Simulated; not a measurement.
Reactions of C2H5BCl2O (`CCOB(Cl)Cl`).

Gas-phase electronic energies from the program, PBE0-D4/def2-TZVP geometries. CCSD(T)/CBS adds triple-zeta CCSD(T) − MP2 to the extrapolated MP2 energy (def2 sets, frozen cores). This one scheme is used for every species. Functionals use def2-TZVPP. Elements past krypton have def2 core potentials. For Ge, I, In outer-core shells are correlated without core-valence functions, which leaves a few kJ/mol of doubt a bond. Scalar relativity is left out up to krypton. Each species was taken in one conformer, which may not be the lowest.

```csv
reaction,CCSD/CBS(def2) (kJ/mol),ωB97M-V (kJ/mol),r2SCAN-D4 (kJ/mol),CCSD(T)/CBS(def2) (kJ/mol)
`CCOB(Cl)Cl` + `C[CH2][InH][OH]` → `[OH][InH][B](Cl)Cl` + `CCOCC`,187,186,185,187
`CCOB(Cl)Cl` + `[SiH3][GeH3]` → `[SiH3][GeH2][B](Cl)Cl` + `CCO`,138,145,142,136
`CCOB(Cl)Cl` + CH₃SH → `CSB(Cl)Cl` + `CCO`,63,63,56,59
`CCOB(Cl)Cl` + HI → `ClB(Cl)I` + `CCO`,89,95,90,86
`CCOB(Cl)Cl` + H₂S → `SB(Cl)Cl` + `CCO`,73,73,68,71
`CCOB(Cl)Cl` + `N#CO[SiH3]` → `[SiH3]OB(Cl)Cl` + `CCOC#N`,-10,-10,-12,-10
`CCOB(Cl)Cl` + CH₃NH₂ → `CNB(Cl)Cl` + `CCO`,3,4,4,3
`CCOB(Cl)Cl` + `C[NH][AlH2]` → `CC[N](C)[AlH2]` + `OB(Cl)Cl`,-8,-9,-9,-10
`CCOB(Cl)Cl` + `CC#CC` → `CC#CCCC` + `OB(Cl)Cl`,-36,-33,-31,-36
`CCOB(Cl)Cl` + `O=CO` → `OB(Cl)Cl` + `CCOC=O`,-5,-5,-7,-5
```

Largest T1 diagnostic: 0.016, for `O=CO`.

Wall-clock times of runs on species here: PBE0-D4/def2-TZVP vibrational analysis (22 runs), 2.9 s to 3.8 min each. They ran on 2 to 4 threads of various AMD EPYC, Arm Neoverse and Intel Xeon processors (where recorded), plus one NVIDIA H100 GPU for one of the runs. Some shared hosts and GPUs; development build.
